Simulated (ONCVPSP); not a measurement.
**indium: ONCV pseudisation with PBE, fully relativistic reference atom.**

* Element: indium (In)
* Generator: ONCVPSP 4.0.1
* Type: optimised norm-conserving Vanderbilt (ONCV)
* Functional: PBE
* Relativity: fully relativistic
* Frozen core: [Kr]
* Valence charge: 13
* Reference configuration: 4d10 5s2 5p1
* Partial waves: 5s: rc 1.80 bohr, ncon 4, nbas 8, qcut 3.1 1/bohr, 2 projectors, debl 1.7 Ha; 5p: rc 2.45 bohr, ncon 4, nbas 8, qcut 2.8 1/bohr, 2 projectors, debl 2.2 Ha; 4d: rc 1.70 bohr, ncon 4, nbas 9, qcut 8.6 1/bohr, 2 projectors, debl 0.9 Ha
* Local potential: polynomial inside 1.20 bohr (lpopt 5, dvloc0 2 Ha)
* Core correction: none

Open shells are filled in proportion to 2j + 1.

All-electron outer shells of the reference configuration (PBE, scalar-relativistic, ld1.x):

```
shell  level (eV)  outermost node (bohr)  outermost maximum (bohr)
   4s     -119.66                   0.41                      0.77
   4p      -78.13                   0.42                      0.82
   4d      -18.62                   0.40                      0.94
   5s       -8.21                   1.02                      2.16
   5p       -2.52                   1.14                      2.85
```

Task: Estimate the cutoffs (Ha) at which the residual kinetic energy of the hardest occupied pseudo-wave falls to 1 and 0.1 mHa per electron.

Result: 29 Ha and 41 Ha.

Task: Does the potential have ghost states?

Result: Ghosts flagged at negative energy: s at -43.4 eV; GHOST(+) flagged for p3/2 at 44.4 eV, p1/2 at 51.5 eV. A true bound ghost makes a file unfit for plane-wave use.

Its largest configuration-test error is +13 meV (4d10 5s1 5p0). 1 of 4 tests not solved or not reliable.

Run time: the ONCVPSP run behind this took 5.2 s on one thread (processor not recorded).
